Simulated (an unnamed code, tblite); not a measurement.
Spin states of NiH2(SeMe2)2 (C₄H₁₄NiSe₂), formally d⁸, each relaxed with PBE-D4/def2-SVP in the unnamed code. Electronic energies in the gas phase.

The xTB rows come from tblite. In the singlet, H2 and H3 lie 1.04 Å apart (atoms count from 1), so these atoms are partly bonded to each other.

Singlet geometry (C2 within 0.1 Å):

Cartesian coordinates in Å:
```
Ni 0.379 -0.815 0.814
H 0.342 -1.969 1.791
H 1.302 -1.574 1.743
Se 1.664 0.867 0.145
C 1.386 1.270 -1.776
C 3.512 0.198 -0.106
H 1.423 0.336 -2.368
H 2.155 1.985 -2.127
H 0.383 1.728 -1.868
H 3.508 -0.667 -0.796
H 4.160 1.007 -0.494
H 3.858 -0.129 0.892
Se -1.643 -0.915 -0.098
C -2.397 0.895 -0.392
C -2.949 -1.397 1.311
H -2.279 1.507 0.522
H -3.464 0.817 -0.675
H -1.826 1.354 -1.221
H -2.869 -0.688 2.156
H -3.975 -1.399 0.894
H -2.670 -2.411 1.654
```

Triplet geometry:

```tsv
atom	x (Å)	y (Å)	z (Å)
Ni1	0.2626	-0.9415	0.5897
H2	0.2455	-2.0202	1.7112
H3	1.1592	0.3039	0.9396
Se4	0.4528	-0.0768	-1.5952
C5	-0.0007	-1.3738	-3.0260
C6	2.3994	-0.2151	-1.8198
H7	0.4701	-2.3515	-2.8094
H8	0.3335	-0.9877	-4.0086
H9	-1.1017	-1.4845	-3.0231
H10	2.7179	-1.2672	-1.6933
H11	2.6917	0.1666	-2.8165
H12	2.8382	0.4035	-1.0159
Se13	-1.7104	-0.0192	1.4498
C14	-1.7373	1.8620	0.8726
C15	-1.0484	0.3254	3.2596
H16	-0.6998	2.2452	0.9171
H17	-2.4175	2.4535	1.5151
H18	-2.0967	1.8806	-0.1736
H19	-0.0732	0.8405	3.1742
H20	-1.7877	0.9220	3.8277
H21	-0.8976	-0.6657	3.7246
```

Run but left out: HF/def2-SVP, MP2/def2-SVP (singlet: restricted singlet, unstable towards broken spin symmetry); PBE-QIDH/def2-TZVP (singlet: restricted singlet, unstable in another Hartree–Fock run and untested here).

Only these spin states were relaxed.

| level | triplet − singlet (kJ/mol) | lowest of these |
| --- | --- | --- |
| GFN2-xTB | 126.9 | singlet |
| LDA (SPW92)/def2-TZVP | 180.5 | singlet |
| PBE-D4/def2-TZVP | 147.4 | singlet |
| revPBE-D4/def2-TZVP | 137.4 | singlet |
| CAM-B3LYP-D4/def2-TZVP | 96.7 | singlet |

(1) Estimate the rows for GFN1-xTB, r2SCAN-D4/def2-TZVP, r2SCANh-D4/def2-TZVP, PBE0-D4/def2-TZVP.

(2) How do the metal–ligand distances follow the spin state?

Answers

(1) 
| level | triplet − singlet (kJ/mol) | lowest of these |
| --- | --- | --- |
| GFN1-xTB | 188.7 | singlet |
| r2SCAN-D4/def2-TZVP | 112.0 | singlet |
| r2SCANh-D4/def2-TZVP | 90.9 | singlet |
| PBE0-D4/def2-TZVP | 92.6 | singlet |

The xTB methods have no spin-polarisation term.

(2) 
```tsv
state	donor atoms	mean metal–ligand distance (Å)	range (Å)	Mulliken spin on the metal (PBE0)
singlet	4	1.866	1.51–2.22	0
triplet	4	1.957	1.56–2.36	1.46
```

⟨S²⟩ at PBE0-D4/def2-TZVP: singlet 0.00 (pure 0.00), triplet 2.01 (pure 2.00).

Timing (inputs of 21 atoms), wall time on Intel Xeon Platinum 8488C: revPBE-D4/def2-TZVP single point in the unnamed code (2 runs), 5 to 9.5 s each on 4 threads; r2SCAN-D4/def2-TZVP single point in the unnamed code (2 runs), 8.5 to 20 s each on 4 threads; CAM-B3LYP-D4/def2-TZVP single point in the unnamed code (2 runs), 13 to 36 s each on 4 threads; r2SCANh-D4/def2-TZVP single point in the unnamed code (2 runs), 15 to 48 s each on 4 threads; PBE-D4/def2-SVP relaxation in the unnamed code (2 runs), 54 s to 1.8 min each on 4 threads. Each time covers all that its run computed. The hosts were shared with other jobs. The unnamed code was a development build.
